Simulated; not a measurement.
A made-up structure of C$_{2}$H$_{4}$SSi, singlet:

```csv
atom,x (Å),y (Å),z (Å)
Si1,-0.2087,0.8256,-0.3499
C2,-0.4339,-0.6832,0.2409
C3,0.6255,-1.0769,0.4845
S4,1.9203,-1.5057,0.7611
H5,-0.7785,0.6669,-1.7308
H6,-0.9490,1.6413,0.6752
H7,1.2765,1.3807,-0.4695
H8,-1.4520,-1.2487,0.3884
```

It is relaxed with PBE-D4/def2-SVP and then PBE0-D4/def2-TZVP. Atoms count as bonded within 1.22 times the sum of their covalent radii (H–H: 0.88 Å). The end point is not checked to be a true minimum.

Problem. Does its bonding change? (Judge from chemistry; the calculation decides.)

Solution. By the calculation: Yes. Formed: none; broken: Si1–C3.

Where it ends: The first stage lowers the energy by 3.89 eV in 9 steps. It ends as C₂H₄SSi ([SiH3]C=C=S):
| atom | x (Å) | y (Å) | z (Å) |
| --- | --- | --- | --- |
| Si1 | -0.3255 | 0.9837 | -0.4229 |
| C2 | -0.3375 | -0.7388 | 0.2736 |
| C3 | 0.7780 | -1.3267 | 0.5961 |
| S4 | 2.1337 | -1.9849 | 0.9652 |
| H5 | -0.9435 | 0.9926 | -1.7749 |
| H6 | -1.1096 | 1.8944 | 0.4521 |
| H7 | 1.0799 | 1.4491 | -0.5065 |
| H8 | -1.2755 | -1.2693 | 0.4173 |

For scale, one of the runs: PBE0-D4/def2-TZVP relaxation, 160 basis functions, launched by `dft run in.yaml --threads 2 --pin off --events-out ev --progress --plain --max-ram 4352MiB`. The run took about 18 s on 2 CPU threads of an Intel Xeon 6975P-C (shared host).
